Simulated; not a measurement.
`[NH2][Mo](=[O])(=[O])[F]` + CH₃OH → `C[O][Mo](=[O])(=[O])[F]` + NH₃ at 500 K and 1 bar (ligand exchange at a Mo–N bond).

Program: an electronic-structure code. Geometries: PBE0-D4/def2-TZVP. ΔE: electronic, gas phase. CCSD(T)/CBS is the MP2 limit (def2-TZVPP, def2-QZVPP) plus CCSD(T) − MP2 in def2-TZVPP, frozen cores. This one scheme is used for every species. Elements past krypton have def2 core potentials. For Mo outer-core shells are correlated without core-valence functions, which leaves a few kJ/mol of doubt a bond. Each species was taken in one conformer, which may not be the lowest.

| species | CCSD(T)/CBS energy (Eh) | H − E (kJ/mol) | S (J/(mol·K)) |
| --- | --- | --- | --- |
| `[NH2][Mo](=[O])(=[O])[F]` | -374.33425 | 131.0 | 385.2 |
| CH₃OH | -115.61712 | 157.0 | 265.4 |
| `C[O][Mo](=[O])(=[O])[F]` | -433.45599 | 181.1 | 439.1 |
| NH₃ | -56.50880 | 108.2 | 211.8 |

H − E and S are ideal-gas, rigid-rotor, harmonic terms from PBE0-D4/def2-TZVP, for one conformer and one mirror image of each species. 1 Eh = 2625.50 kJ/mol, R = 8.31446 J/(mol·K).

Task: By hand: ΔE, ΔH, ΔS and ΔG.

Result: ΔE = (-433.45599) + (-56.50880) − (-374.33425) − (-115.61712) = -0.01342 Eh = -35.2 kJ/mol. Δ(H − E) = 181.1 + 108.2 − 131.0 − 157.0 = 1.3, so ΔH = -33.9 kJ/mol. ΔS = 439.1 + 211.8 − 385.2 − 265.4 = 0.3 J/(mol·K). ΔG = -33.9 − 500 × (0.3)/1000 = -34.0 kJ/mol.

Task: By hand: the equilibrium constant, and the temperature at which ΔG would vanish if ΔH and ΔS stayed fixed.

Result: log₁₀ K = −ΔG/(RT ln 10) = 3.6. ΔH and −TΔS have one sign here, so there is no such temperature.

The number of gas molecules stays the same, so ΔS is small and ΔH decides. A doubt of 5 kJ/mol in ΔE shifts log₁₀ K by 0.5 here. Other conformers and mirror images would add mixing entropy, several J/(mol·K) or more a flexible species. Modes under 60 cm⁻¹, often nearly free rotors, make the harmonic entropy too high. These are equilibria of isolated gas molecules and say nothing of rates. Largest T1 diagnostic: 0.024 (customary marks: 0.02 for closed shells, 0.045 for open ones).

ΔS is within the doubt of such terms, so its sign, and with it that verdict, could turn.

Wall-clock times of runs on species here (4 to 9 atoms): PBE0-D4/def2-TZVPP single point (4 runs), 0.46 to 3.7 s each on 2 to 4 threads; PBE0-D4/def2-TZVP relaxation (4 runs), 2.4 to 48 s each on 2 to 4 threads; MP2/def2-QZVPP single point (2 runs), 13 to 24 s each on 4 threads; CCSD(T)/def2-QZVPP single point (2 runs), 10 to 87 s each on 2 threads; CCSD(T)/def2-TZVPP single point (4 runs), 1.6 s to 8.4 min each on 2 to 4 threads; PBE0-D4/def2-TZVP vibrational analysis (4 runs), 7.5 s to 2.7 min each on 2 to 4 threads. They ran on AMD EPYC 7R13 or Arm Neoverse V1 (where recorded). Some hosts were shared with other jobs. The program was a development build.
